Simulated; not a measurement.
Values are calculated unless marked as measured or tabulated.
Coulomb parameter of the 5f shell of the einsteinium ion Es2+ in the model configuration [Rn] 5f10 7s1, as a second difference U = [E(n + 0.5) + E(n - 0.5) - 2 E(n)] / (0.5)^2 with all orbitals relaxed. "Bare": the charge of the atom changes with n. "Screened": the 7s shell takes up the change at fixed total charge, which measures U(5f,5f) + U(7s,7s) - 2 U(5f,7s). Level of theory: Dirac Kohn-Sham, LDA (Slater exchange, Perdew-Wang correlation), spin-unpolarised, spherical densities, finite nucleus; open shells are shared between the two j in proportion to 2j + 1; Fermi nuclear charge, rms radius 5.85 fm (estimated from 0.836 A^(1/3) + 0.57 fm) (a radial shooting solver on a logarithmic mesh with Libxc functionals).

case               configuration  E - E(n) (eV)
start              [Rn] 5f10 7s1          0.000
bare +0.5        [Rn] 5f10.5 7s1        -10.721
bare -0.5         [Rn] 5f9.5 7s1         14.380
screened +0.5  [Rn] 5f10.5 7s0.5         -3.140
screened -0.5   [Rn] 5f9.5 7s1.5          4.243

U(bare) = 14.636 eV, U(screened by 7s) = 4.410 eV.

Time and hardware: 5 timed runs behind this took 0.26 to 0.27 s of wall time each (median 0.27 s), on one thread (processor not recorded).
